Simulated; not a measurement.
`[CH3][Sn]([CH3])([CH3])[Cl]` → `CCl` + `[CH3][Sn][CH3]` at 700 K and 1 bar (stannylene formation by 1,1-elimination).

Calculated with an electronic-structure code (gas phase, PBE0-D4/def2-TZVP geometries, no zero-point term in ΔE). CBS: MP2 limit from def2 TZ/QZ plus the TZ coupled-cluster correction, frozen cores. This one scheme is used for every species. Elements past krypton have def2 core potentials. For Sn outer-core shells are correlated without core-valence functions, which leaves a few kJ/mol of doubt a bond.

```json
{"species": "`[CH3][Sn]([CH3])([CH3])[Cl]`", "CCSD(T)/CBS energy (Eh)": "-793.45280", "H − E (kJ/mol)": "389.5", "S (J/(mol·K))": "566.9"}
{"species": "`CCl`", "CCSD(T)/CBS energy (Eh)": "-499.63220", "H − E (kJ/mol)": "131.4", "S (J/(mol·K))": "278.6"}
{"species": "`[CH3][Sn][CH3]`", "CCSD(T)/CBS energy (Eh)": "-293.72612", "H − E (kJ/mol)": "246.5", "S (J/(mol·K))": "431.7"}
```

H − E and S are ideal-gas, rigid-rotor, harmonic terms from PBE0-D4/def2-TZVP. 1 Eh = 2625.50 kJ/mol, R = 8.31446 J/(mol·K).

Task: By hand: ΔE, ΔH, ΔS and ΔG.

Result: ΔE = (-499.63220) + (-293.72612) − (-793.45280) = 0.09448 Eh = 248.1 kJ/mol. Δ(H − E) = 131.4 + 246.5 − 389.5 = -11.6, so ΔH = 236.5 kJ/mol. ΔS = 278.6 + 431.7 − 566.9 = 143.4 J/(mol·K). ΔG = 236.5 − 700 × (143.4)/1000 = 136.1 kJ/mol.

Task: By hand: the equilibrium constant, and the temperature at which ΔG would vanish if ΔH and ΔS stayed fixed.

Result: log₁₀ K = −ΔG/(RT ln 10) = -10.2. ΔG = 0 at ΔH/ΔS = 1649 K.

The number of gas molecules changes by +1, which sets the sign of ΔS. A doubt of 5 kJ/mol in ΔE shifts log₁₀ K by 0.4 here. Modes under 60 cm⁻¹, often nearly free rotors, make the harmonic entropy too high. These are equilibria of isolated gas molecules and say nothing of rates. Largest T1 diagnostic: 0.013 (customary marks: 0.02 for closed shells, 0.045 for open ones).

Wall-clock times of runs on species here (5 to 14 atoms): PBE0-D4/def2-TZVP relaxation (3 runs), 6.5 to 26 s each on 2 to 4 threads, plus one NVIDIA H100 GPU for one of the runs; PBE0-D4/def2-TZVP vibrational analysis (3 runs), 16 s to 2.7 min each on 2 to 4 threads, plus one NVIDIA H100 GPU for one of the runs. They ran on AMD EPYC 7R13 or Arm Neoverse V2 (where recorded). Some hosts and some GPUs were shared with other jobs. The program was a development build.
